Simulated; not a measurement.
PBE against PBE0 for [HfF3]+, multiplicity 1. Each level is taken at its own relaxed geometries (where no basis is named, def2-TZVP with def2 ECPs; DFT functionals carry a dispersion term only where D3 is named).

The structure compared is the lowest at PBE0 among those that both levels reach and that pass the checks made (modes over 15 cm⁻¹, clear bonding, no singlet with degenerate open orbitals and, where defined, T1 under 0.022 for singlets or 0.03 for open shells and <S²> within 0.1 of the pure value). Its geometry at PBE0:

```xyz
4

Hf    -0.0563     0.4433     0.1704
F      1.7297     0.0819    -0.0890
F     -0.7399    -0.7874     1.3560
F     -0.9336     0.2622    -1.4375
```
Charge +1, spin multiplicity 1.

```
quantity                                 PBE   PBE0  PBE − PBE0
-------------------------------------  -----  -----  ----------
mean F–Hf bond (Å)                     1.854  1.841      +0.014
highest mode (cm⁻¹)                      728    757         -29
harmonic zero-point energy (kcal/mol)   3.78   3.89       -0.11
```

The ab initio and DFT runs are restricted. Only some starts were tried; other isomers or loose complexes may lie lower. Modes are matched by rank, not by symmetry. 

PBE0 is itself an approximate functional, so these are differences between two approximations. Differences are taken before rounding.
Like structures have the same bonds, angles within 12° and torsions within 30°; open shells and d-metal species must also agree within 0.045 Å and 12 % in the top mode, and such a diatomic may not be both longer by over 0.015 Å and stiffer by over 3 % at one level, to screen out the grossest mismatches of electronic state.
Spin–orbit coupling is left out, which matters for heavy atoms.
Bonds are judged by distance (1.2 times the sum of covalent radii, 1.32 for bridging hydrogen, 1.5 where pieces are held stiffly; atoms across a flat four-ring of two O, N, S or halogen bridges, and doubly bridged s-block atoms, are not joined).
